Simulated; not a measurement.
Reactions of C2H6Si (`C[Si]C`).

Program: an electronic-structure code. Geometries: PBE0-D4/def2-TZVP. ΔE: electronic, gas phase. CCSD(T)/CBS adds triple-zeta CCSD(T) − MP2 to the extrapolated MP2 energy (def2 sets, frozen cores). This one scheme is used for every species. Functionals use def2-TZVPP. def2 core potentials past Kr. For Cd, Ge, Sn outer-core shells are correlated without core-valence functions, which leaves a few kJ/mol of doubt a bond. Scalar relativity is left out up to krypton. Each species was taken in one conformer, which may not be the lowest.

```csv
reaction,CCSD(T)/CBS(def2) (eV)
`C[Si]C` + ethane → `CC[Si]C` + CH₄,0.04
`C[Si]C` + `N=C(O)Cl` → `COC(=N)Cl` + `C[SiH]`,1.10
`C[Si]C` + `[CH3][GeH2][Cl]` → `C[CH2][GeH2][Cl]` + `C[SiH]`,0.54
`C[Si]C` + `[SiH3][SnH2][SH]` → `C[SiH2][SnH2][SH]` + `C[SiH]`,?
`C[Si]C` + `[OH][Cd][SH]` → `C[S][Cd][OH]` + `C[SiH]`,0.74
```

Task: Fill in the missing values. (Best estimate.)

Result: The calculation gave: `C[Si]C` + `[SiH3][SnH2][SH]` → `C[SiH2][SnH2][SH]` + `C[SiH]`: +0.02 eV.

Largest T1 diagnostic: 0.015, for `[OH][Cd][SH]`.

Wall times of runs on species here (5 to 12 atoms): PBE0-D4/def2-TZVPP single point (13 runs), 0.25 to 6.5 s each; CCSD(T)/def2-TZVPP single point (13 runs), 0.55 s to 5.4 min each. They ran on 2 to 4 threads of various AMD EPYC, Arm Neoverse and Intel Xeon processors (where recorded). Some hosts were shared with other jobs. The program was a development build.
